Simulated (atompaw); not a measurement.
Pseudopotential generation for radium (Ra): PAW (atompaw), PBE, scalar-relativistic.

Ra, PAW, made with atompaw 4.2.0.5 (PBE, scalar-relativistic). Core [Rn], reference 6d0 7s1.5 7p0.5. Waves: 7s (bound): rc 3.00 bohr; 7s channel at 0.45 Ry: rc 3.00 bohr; 7p (bound): rc 3.00 bohr; 7p channel at 1.25 Ry: rc 3.00 bohr; 6d (bound, empty): rc 3.00 bohr; 6d channel at 3.55 Ry: rc 3.00 bohr. Local part: bessel scheme, radius 2.10 bohr. Core correction: smooth core density matched at 2.10 bohr. Augmentation charge: besselshape compensation charge, radius 2.45 bohr; PAW radius 3.00 bohr; waves and projectors: custom rrkj vanderbiltortho.

Poles of the logarithmic derivatives, all-electron (AE) and pseudo (PS). s: poles at 3.3 (AE) and 2.5 (PS) Ry. p: poles at -0.8 (AE) and -0.8, 4.3 (PS) Ry. d: poles at 1.4 (AE) and 1.4 (PS) Ry. Test radius 3.02 bohr.

* Cutoffs needed: 10 Ry and 12 Ry (the cutoffs (Ry, on a coarse ladder) from which the occupation-weighted sum of valence levels, in a spherical-Bessel basis at the reference potential, stays within 10 and 1 mRy of its value at 400 Ry)
* Ghost test: ghost states, extra bound levels that the all-electron valence spectrum of the same l lacks: s at -49.8 eV, p at -17.5 eV; a true bound ghost makes a file unfit for plane-wave use (spherical-Bessel basis up to 400 Ry, 20 bohr box)
* Lowest eigenvalue of the overlap operator: 0.00 (s channel)
* Overlap eigenvalues printed by atompaw (projector basis): 0.00951, 0.703, 1.59, 5.82, 9.95, 86.4
* Share of each valence orbital outside the PAW sphere: 7s 88 %, 7p 97 %, 6d 69 %

Timing: the atompaw run behind this took 16 s of wall time on one thread (processor not recorded).
